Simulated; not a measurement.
Reaction (formal exchange of groups at the Si–Si bond): `[SiH3][Si]1(Cl)CN1` + `CNCN` → `C[Si]1(Cl)CN1` + `NCN[SiH3]`

Computed with an electronic-structure code on PBE0-D4/def2-TZVP structures; ΔE is electronic, products minus reactants. CCSD(T)/CBS adds triple-zeta CCSD(T) − MP2 to the extrapolated MP2 energy (def2 sets, frozen cores). DFT in def2-TZVPP. B3LYP here is the variant with VWN-RPA as its local correlation; programs differ in this. One conformer a species, not always the lowest.

`[SiH3][Si]1(Cl)CN1`:

```xyz
11

Si    1.601    0.826    0.998
Si   -0.308    0.370   -0.244
Cl   -1.097    2.106   -1.025
C    -0.803   -1.178   -1.086
N    -1.355   -0.873    0.272
H     2.198   -0.459    1.440
H     2.567    1.571    0.151
H     1.238    1.652    2.178
H    -1.480   -1.059   -1.932
H    -0.205   -2.085   -1.139
H    -2.356   -0.870    0.388
```

`CNCN`:

```xyz
12

C    -0.976   -0.603    0.875
N    -0.324    0.639    0.526
C     0.336    0.616   -0.769
N     1.576   -0.114   -0.799
H    -0.230   -1.388    1.022
H    -1.511   -0.490    1.820
H    -1.691   -0.960    0.113
H    -0.990    1.401    0.552
H    -0.309    0.189   -1.555
H     0.538    1.655   -1.044
H     1.420   -1.111   -0.721
H     2.160    0.166   -0.020
```

`C[Si]1(Cl)CN1`:

Cartesian coordinates in Å:
```
C -0.388 -1.009 1.300
Si 0.190 -0.440 -0.362
Cl 0.895 -2.041 -1.423
C 0.722 1.266 -0.707
N -0.586 0.765 -1.264
H 0.414 -1.520 1.835
H -1.222 -1.707 1.195
H -0.719 -0.152 1.891
H 1.452 1.540 -1.466
H 0.664 1.996 0.102
H -1.423 1.301 -1.101
```

`NCN[SiH3]`:

Z-matrix (Å, degrees):
```
C
N 1 1.437
N 1 1.448 2 109.5
H 1 1.100 2 112.6 3 -118.9
H 1 1.103 2 107.1 3 124.4
Si 2 1.714 1 124.6 3 -146.0
H 2 1.009 1 112.5 3 53.2
H 3 1.012 1 111.2 2 -172.8
H 3 1.013 1 110.4 2 66.9
H 6 1.495 2 115.5 1 -69.6
H 6 1.489 2 108.6 1 50.2
H 6 1.486 2 107.4 1 170.2
```

**Question.** Is it downhill or uphill in electronic energy at CCSD(T)/CBS, and by how much? (Estimate.)

**Answer.** The program gave: Downhill: ΔE = -1.20 eV.

**Question.** What do these levels give: PBE-D4, r2SCAN-D4, ωB97X-V, ωB97M-V, B2PLYP, r2SCAN, PBE0, B3LYP, CCSD/def2-TZVPP, MP2/def2-QZVPP, SCS-MP2/def2-QZVPP, MP2/CBS(def2)? (Estimate.)

**Answer.** Computed: PBE-D4 -0.97, r2SCAN-D4 -1.15, ωB97X-V -1.15, ωB97M-V -1.25, B2PLYP -1.21, r2SCAN -1.15, PBE0 -1.06, B3LYP -1.15, CCSD/def2-TZVPP -1.20, MP2/def2-QZVPP -1.31, SCS-MP2/def2-QZVPP -1.29, MP2/CBS(def2) -1.31 eV.

Largest T1 diagnostic among the species: 0.012.

From PBE to PBE0 (25 % exact exchange), in def2-TZVPP and without D4, ΔE moves by −0.09 eV.

Wall times of runs on species here (11 to 12 atoms): PBE-D4/def2-TZVPP single point (4 runs), 2.1 to 3.9 s each; r2SCAN-D4/def2-TZVPP single point (4 runs), 3.7 to 6.5 s each; wB97M-V/def2-TZVPP single point (4 runs), 8.5 to 16 s each; B97M-V/def2-TZVPP single point (2 runs), 7 to 13 s each; PBE0-D4/def2-TZVP relaxation (4 runs), 25 to 36 s each; PBE0-D4/def2-TZVP vibrational analysis (2 runs), 2.6 to 2.9 min each. They ran on 2 to 4 threads of various AMD EPYC, Arm Neoverse and Intel Xeon processors. The hosts were shared, so the times are rough. The program was a development build.
